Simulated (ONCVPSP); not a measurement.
Th (Z = 90): ONCV pseudisation with PBEsol, non-relativistic reference atom.

The input file (ONCVPSP 4.0.1):

```
# ATOM AND REFERENCE CONFIGURATION
# atsym  z   nc   nv     iexc    psfile
  Th 90.00   13    4  -116133      upf
#
#   n    l    f
    1    0    2.00
    2    0    2.00
    2    1    6.00
    3    0    2.00
    3    1    6.00
    3    2   10.00
    4    0    2.00
    4    1    6.00
    4    2   10.00
    4    3   14.00
    5    0    2.00
    5    1    6.00
    5    2   10.00
    6    0    2.00
    6    1    6.00
    6    2    2.00
    7    0    1.00
#
# PSEUDOPOTENTIAL AND OPTIMIZATION
# lmax
    3
#
#   l,   rc,      ep,       ncon, nbas, qcut
    0    2.90    0.00    4    8    3.70
    1    2.90    0.00    4    7    3.80
    2    4.00    0.00    4    9    3.40
    3    4.05    0.44    4    9    2.70
#
# LOCAL POTENTIAL
# lloc, lpopt,  rc(5),   dvloc0
    4    4    2.80    2.00
#
# VANDERBILT-KLEINMAN-BYLANDER PROJECTORs
# l, nproj, debl
    0    3    1.80
    1    2    2.70
    2    2    3.60
    3    2    3.50
#
# MODEL CORE CHARGE
# icmod, fcfact, rcfact
    4    0.65    0.00
#
# LOG DERIVATIVE ANALYSIS
# epsh1, epsh2, depsh
   -3.00    5.00    0.02
#
# OUTPUT GRID
# rlmax, drl
    6.00    0.01
#
# TEST CONFIGURATIONS
# ncnf
    4
# nvcnf
#   n    l    f
    4
    6    0    2.00
    6    1    6.00
    6    2    2.00
    7    0    2.00
#
    4
    6    0    2.00
    6    1    6.00
    6    2    2.00
    7    0    0.00
#
    4
    6    0    2.00
    6    1    6.00
    6    2    1.00
    7    0    0.00
#
    4
    6    0    2.00
    6    1    6.00
    6    2    1.00
    7    0    2.00
#
```

Command:

```bash
oncvpspnr.x < Th.dat > Th.out
```

The program printed (shortened: citation, most of the input echo, consistency checks and plot data are left out):

```
ONCVPSP  (Optimized Norm-Conservinng Vanderbilt PSeudopotential)
scalar-relativistic version 4.0.1

#   n    l    f        energy (Ha)
    1    0    2.00    -3.5258498E+03
    2    0    2.00    -6.0870639E+02
    2    1    6.00    -5.8846682E+02
    3    0    2.00    -1.5231579E+02
    3    1    6.00    -1.4246313E+02
    3    2   10.00    -1.2404272E+02
    4    0    2.00    -3.8045082E+01
    4    1    6.00    -3.3543184E+01
    4    2   10.00    -2.5160929E+01
    4    3   14.00    -1.3592829E+01
    5    0    2.00    -8.4953609E+00
    5    1    6.00    -6.7880464E+00
    5    2   10.00    -3.8274162E+00
    6    0    2.00    -1.5328170E+00
    6    1    6.00    -1.0471460E+00
    6    2    2.00    -3.6471824E-01
    7    0    1.00    -2.9680588E-01

Reference configufation results
  iterations    24
  all-electron total energy (Ha)   -2.43582700D+04

Begin loop to  construct optimized pseudo wave functions
and semi-local pseudopoentials for all angular momenta

   Wellstate for l =  0  n =  9
     eigenvalue =   1.5032
     asymptotic potential =   2.0032
     half-point radius =  5.2828

Calculating optimized projector #   1

 for l=   0

    Fraction of norm inside rc  0.970351
    Optimizing pswf for qcut=   3.69 a_B^-1,  ecut=   6.82 Ha
    Residual kinetic energy error=  3.40D-05 Ha

    Energy error per electron        Cutoff
         Ha          eV             Ha
         0.01000     0.27211        2.91
         0.00100     0.02721        4.95
         0.00010     0.00272        6.28
         0.00001     0.00027       15.03

Calculating optimized projector #   2

 for l=   0

    Fraction of norm inside rc  0.130421
    Optimizing pswf for qcut=   3.69 a_B^-1,  ecut=   6.82 Ha
    Residual kinetic energy error=  8.26D-05 Ha

    Energy error per electron        Cutoff
         Ha          eV             Ha
         0.01000     0.27211        1.91
         0.00100     0.02721        5.14
         0.00010     0.00272        7.07
         0.00001     0.00027       17.94

Calculating optimized projector #   3

 for l=   0

    Fraction of norm inside rc  0.153095
    Optimizing pswf for qcut=   3.69 a_B^-1,  ecut=   6.82 Ha
    Residual kinetic energy error=  1.40D-03 Ha

    Energy error per electron        Cutoff
         Ha          eV             Ha
         0.01000     0.27211        5.35
         0.00100     0.02721        7.32
         0.00010     0.00272       17.36
         0.00001     0.00027       31.31

   Wellstate for l =  1  n =  9
     eigenvalue =   1.6529
     asymptotic potential =   2.1529
     half-point radius =  5.3839

Calculating optimized projector #   1

 for l=   1

    Fraction of norm inside rc  0.925098
    Optimizing pswf for qcut=   3.79 a_B^-1,  ecut=   7.20 Ha
    Residual kinetic energy error=  3.01D-05 Ha

    Energy error per electron        Cutoff
         Ha          eV             Ha
         0.01000     0.27211        2.99
         0.00100     0.02721        3.82
         0.00010     0.00272        5.34
         0.00001     0.00027       15.15

Calculating optimized projector #   2

 for l=   1

    Fraction of norm inside rc  0.160461
    Optimizing pswf for qcut=   3.79 a_B^-1,  ecut=   7.20 Ha
    Residual kinetic energy error=  8.29D-04 Ha

    Energy error per electron        Cutoff
         Ha          eV             Ha
         0.01000     0.27211        4.03
         0.00100     0.02721        6.99
         0.00010     0.00272       21.16
         0.00001     0.00027       25.36

   Wellstate for l =  2  n = 11
     eigenvalue =   3.2353
     asymptotic potential =   3.7353
     half-point radius =  6.6434

Calculating optimized projector #   1

 for l=   2

    Fraction of norm inside rc  0.885407
    Optimizing pswf for qcut=   3.41 a_B^-1,  ecut=   5.80 Ha
    Residual kinetic energy error=  4.85D-06 Ha

    Energy error per electron        Cutoff
         Ha          eV             Ha
         0.01000     0.27211        3.21
         0.00100     0.02721        4.15
         0.00010     0.00272        4.98
         0.00001     0.00027        5.75

Calculating optimized projector #   2

 for l=   2

    Fraction of norm inside rc  0.186215
    Optimizing pswf for qcut=   3.41 a_B^-1,  ecut=   5.80 Ha
    Residual kinetic energy error=  2.49D-03 Ha

    Energy error per electron        Cutoff
         Ha          eV             Ha
         0.01000     0.27211        5.35
         0.00100     0.02721        6.00
         0.00010     0.00272       18.36
         0.00001     0.00027       25.88

WARNING wellstate: localized bound state found for n= 5 l= 3
WARNING this state with energy -0.59128261
WARNING will be used for the first projector

   Wellstate for l =  3  n = 10
     eigenvalue =   2.9087
     asymptotic potential =   3.4087
     half-point radius =  6.5538

Calculating optimized projector #   1

 for l=   3

    Fraction of norm inside rc  0.997700
    Optimizing pswf for qcut=   2.70 a_B^-1,  ecut=   3.66 Ha
    Residual kinetic energy error=  6.58D-02 Ha

    Energy error per electron        Cutoff
         Ha          eV             Ha
         0.01000     0.27211       13.72
         0.00100     0.02721       21.44
         0.00010     0.00272       26.92
         0.00001     0.00027       41.46

Calculating optimized projector #   2

 for l=   3

    Fraction of norm inside rc  0.205980
    Optimizing pswf for qcut=   2.70 a_B^-1,  ecut=   3.66 Ha
    Residual kinetic energy error=  5.47D-01 Ha

    Energy error per electron        Cutoff
         Ha          eV             Ha
         0.01000     0.27211        6.49
         0.00100     0.02721       23.41
         0.00010     0.00272       27.21
         0.00001     0.00027       35.51

Construct Vanderbilt / Kleinmman-Bylander projectors

B matrix Hermiticity error, ll=   0
   1   2    8.9441E-09
   1   3    1.5229E-08
   2   3   -1.3468E-08

  Orthonormal projector coefficients  1.7722E+00 -1.4249E+00 -2.9587E-01

B matrix Hermiticity error, ll=   1
   1   2    2.7606E-08

  Orthonormal projector coefficients -1.5406E+00 -2.8100E-01

B matrix Hermiticity error, ll=   2
   1   2   -4.0263E-08

  Orthonormal projector coefficients -1.0705E+00 -4.4643E-01

B matrix Hermiticity error, ll=   3
   1   2   -2.7885E-07

  Orthonormal projector coefficients -5.7852E+00 -1.7488E+00

Model core correction analysis
  based on d2Exc/dn_idn_j

d2excae - all-electron derivatives

   -2.180484D-02   -1.973371D-02   -1.047273D-02   -2.072559D-03
   -1.973378D-02   -1.945825D-02   -1.315667D-02   -3.025745D-03
   -1.047260D-02   -1.315633D-02   -1.770877D-02   -1.302002D-02
   -2.071658D-03   -3.023465D-03   -1.301049D-02   -3.204407D-02

d2excps - pseudofunction derivatives with no core correction

   -3.063643D-02   -2.412759D-02   -1.122913D-02   -3.413470D-03
   -2.412807D-02   -2.269672D-02   -1.398411D-02   -3.644570D-03
   -1.122910D-02   -1.398374D-02   -1.839262D-02   -1.320511D-02
   -3.413231D-03   -3.642355D-03   -1.319572D-02   -3.219506D-02

rms 2nd derivative error    2.899754E-03

rmatch, rhocmatch    1.3827    2.5356

Coarse scan for minimum error
  matrix elements: rms 2nd-derivative errors (mHa)
  column index : amplitude prefactor to rhocmatch
  row index : scale prefactor to rmatch

         1.500  2.000  2.500  3.000  3.500  4.000  4.500  5.000  5.500  6.000

  1.0    1.877  1.673  1.503  1.358  1.231  1.120  1.021  0.932  0.852  0.779
  1.1    1.627  1.370  1.155  0.970  0.810  0.671  0.550  0.447  0.363  0.304
  1.2    1.353  1.040  0.778  0.558  0.379  0.256  0.231  0.303  0.409  0.522
  1.3    1.061  0.695  0.405  0.236  0.301  0.475  0.657  0.831  0.993  1.145
  1.4    0.764  0.384  0.294  0.513  0.773  1.018  1.245  1.453  1.645  1.823
  1.5    0.503  0.366  0.663  1.003  1.318  1.604  1.864  2.102  2.321  2.523
  1.6    0.416  0.700  1.129  1.527  1.885  2.207  2.497  2.762  3.004  3.227
  1.7    0.617  1.119  1.619  2.065  2.461  2.813  3.131  3.418  3.680  3.920
  1.8    0.950  1.563  2.119  2.607  3.035  3.414  3.754  4.060  4.338  4.591
  1.9    1.327  2.018  2.623  3.146  3.602  4.003  4.361  4.682  4.972  5.237

Nelder-Mead iteration
 converged in  20 steps
amplitude prefactor, scale prefactor
    3.7691    1.2410

Optimized Teter model core charge

d2excps - pseudofunction derivatives with core correction

   -2.189760D-02   -1.950182D-02   -1.031128D-02   -2.296420D-03
   -1.950178D-02   -1.967641D-02   -1.335147D-02   -3.101704D-03
   -1.031104D-02   -1.335103D-02   -1.831944D-02   -1.310293D-02
   -2.295514D-03   -3.099435D-03   -1.309354D-02   -3.204644D-02

rms 2nd derivative error    2.222457E-04

Pseudoatom total energy  -34.429522

Diagnostic tests using Vanderbilt-Kleinman-Bylander pseudopotentials
  1 or more projectors used as specified by nproj input data

   l    rcore       rmatch      e in        delta e   norm test  slope test

   0   2.9032408   2.9913895  -1.5328170   0.0000000   1.0000001   1.0000000
   0   2.9032408   2.9913895  -0.2968059   0.0000000   1.0000000   1.0000000
   0   2.9032408   2.9913895   1.5031941  -0.0000000   1.0000000   1.0000000

   1   2.9032408   2.9913895  -1.0471460   0.0000000   1.0000000   1.0000000
   1   2.9032408   2.9913895   1.6528540  -0.0000000   0.9999999   0.9999999

   2   4.0102737   4.1320343  -0.3647182  -0.0000001   1.0000001   0.9999999
   2   4.0102737   4.1320343   3.2352818  -0.0000007   0.9999991   0.9999991

   3   4.0585414   4.1817675  -0.5912826  -0.0000001   0.9999854   0.9999853
run_diag: lschvkbbe ERROR   2   7   3  60  2.90871739E+00  3.24958913E+00
   3   4.0585414   4.1817675   2.9087174   0.3408717   2.5017061   6.6315226

 Testing for bound ghosts
   n   l    E NL Schr. Eq   E Basis Diag.   E Cutoff

   1   0       -1.532817       -1.532817     41.72
   2   0       -0.296806       -0.293131     41.72

   2   1       -1.047146       -1.047145     26.62

   3   2       -0.364718       -0.364715     27.64

   4   3       -0.591283       -0.591200     30.18

 Testing for highly-localized positive-energy ghosts
       l    <radius>/rc     E Basis Diag.   E Cutoff

       3        0.810954        9.504172     30.18  WARNING - GHOST(+)

       3        0.989363       14.825685     30.18  WARNING - GHOST(+)

Test configuration 0

   n   l     f        eae           eps        diff
   1   0  2.0000-3525.84975548
   2   0  2.0000 -608.70639375
   2   1  6.0000 -588.46681637
   3   0  2.0000 -152.31579238
   3   1  6.0000 -142.46313113
   3   2 10.0000 -124.04272492
   4   0  2.0000  -38.04508170
   4   1  6.0000  -33.54318444
   4   2 10.0000  -25.16092914
   4   3 14.0000  -13.59282892
   5   0  2.0000   -8.49536094
   5   1  6.0000   -6.78804642
   5   2 10.0000   -3.82741618
   6   0  2.0000   -1.53281695   -1.53281695    0.00D+00
   6   1  6.0000   -1.04714596   -1.04714596    0.00D+00
   6   2  2.0000   -0.36471824   -0.36471829   -5.66D-08
   7   0  1.0000   -0.29680588   -0.29680588    0.00D+00

    Total energies and differences
      AE_ref= -2.43582700D+04  AE_tst= -2.43582700D+04  dif=  0.00D+00
      PS_ref= -3.44295219D+01  PS_tst= -3.44295219D+01  dif= -3.57D-12
      PSP excitation error=  3.57D-12

Test configuration 1

   n   l     f        eae           eps        diff
   1   0  2.0000-3525.64383076
   2   0  2.0000 -608.50094003
   2   1  6.0000 -588.26134540
   3   0  2.0000 -152.11026494
   3   1  6.0000 -142.25760397
   3   2 10.0000 -123.83723228
   4   0  2.0000  -37.83957282
   4   1  6.0000  -33.33767727
   4   2 10.0000  -24.95543029
   4   3 14.0000  -13.38732433
   5   0  2.0000   -8.29013599
   5   1  6.0000   -6.58287308
   5   2 10.0000   -3.62241120
   6   0  2.0000   -1.32857128   -1.32766457    9.07D-04
   6   1  6.0000   -0.84329339   -0.84300894    2.84D-04
   6   2  2.0000   -0.16965100   -0.16982066   -1.70D-04
   7   0  2.0000   -0.13176423   -0.13173575    2.85D-05

    Total energies and differences
      AE_ref= -2.43582700D+04  AE_tst= -2.43584830D+04  dif= -2.13D-01
      PS_ref= -3.44295219D+01  PS_tst= -3.46425200D+01  dif= -2.13D-01
      PSP excitation error= -2.43D-05

Test configuration 2

   n   l     f        eae           eps        diff
   1   0  2.0000-3526.08697456
   2   0  2.0000 -608.94292391
   2   1  6.0000 -588.70337080
   3   0  2.0000 -152.55238567
   3   1  6.0000 -142.69972672
   3   2 10.0000 -124.27928131
   4   0  2.0000  -38.28157685
   4   1  6.0000  -33.77967667
   4   2 10.0000  -25.39741003
   4   3 14.0000  -13.82931974
   5   0  2.0000   -8.73121456
   5   1  6.0000   -7.02379848
   5   2 10.0000   -4.06284995
   6   0  2.0000   -1.76610345   -1.76770086   -1.60D-03
   6   1  6.0000   -1.27906625   -1.27968723   -6.21D-04
   6   2  2.0000   -0.58253162   -0.58237850    1.53D-04

    Total energies and differences
      AE_ref= -2.43582700D+04  AE_tst= -2.43578858D+04  dif=  3.84D-01
      PS_ref= -3.44295219D+01  PS_tst= -3.40451876D+01  dif=  3.84D-01
      PSP excitation error= -1.13D-04

Test configuration 3

   n   l     f        eae           eps        diff
   1   0  2.0000-3526.45504213
   2   0  2.0000 -609.31265642
   2   1  6.0000 -589.07306070
   3   0  2.0000 -152.92095556
   3   1  6.0000 -143.06835233
   3   2 10.0000 -124.64824151
   4   0  2.0000  -38.64892757
   4   1  6.0000  -34.14702723
   4   2 10.0000  -25.76480529
   4   3 14.0000  -14.19671502
   5   0  2.0000   -9.09553423
   5   1  6.0000   -7.38783517
   5   2 10.0000   -4.42610643
   6   0  2.0000   -2.11443053   -2.11329812    1.13D-03
   6   1  6.0000   -1.61895479   -1.61789408    1.06D-03
   6   2  1.0000   -0.88824491   -0.88641610    1.83D-03

    Total energies and differences
      AE_ref= -2.43582700D+04  AE_tst= -2.43571526D+04  dif=  1.12D+00
      PS_ref= -3.44295219D+01  PS_tst= -3.33128766D+01  dif=  1.12D+00
      PSP excitation error=  7.32D-04

Test configuration 4

   n   l     f        eae           eps        diff
   1   0  2.0000-3525.93839149
   2   0  2.0000 -608.79723326
   2   1  6.0000 -588.55757561
   3   0  2.0000 -152.40576398
   3   1  6.0000 -142.55313558
   3   2 10.0000 -124.13301866
   4   0  2.0000  -38.13434875
   4   1  6.0000  -33.63245495
   4   2 10.0000  -25.25024739
   4   3 14.0000  -13.68213435
   5   0  2.0000   -8.58338307
   5   1  6.0000   -6.87600633
   5   2 10.0000   -3.91526272
   6   0  2.0000   -1.61261311   -1.60892131    3.69D-03
   6   1  6.0000   -1.12162351   -1.11996226    1.66D-03
   6   2  1.0000   -0.42068060   -0.42016238    5.18D-04
   7   0  2.0000   -0.33095402   -0.33061931    3.35D-04

    Total energies and differences
      AE_ref= -2.43582700D+04  AE_tst= -2.43581914D+04  dif=  7.86D-02
      PS_ref= -3.44295219D+01  PS_tst= -3.43509946D+01  dif=  7.85D-02
      PSP excitation error=  7.55D-05
```

oncvpspnr.x prints “scalar-relativistic version” in its banner although the run is non-relativistic.

The run took about 14 s on one core of a shared server CPU.
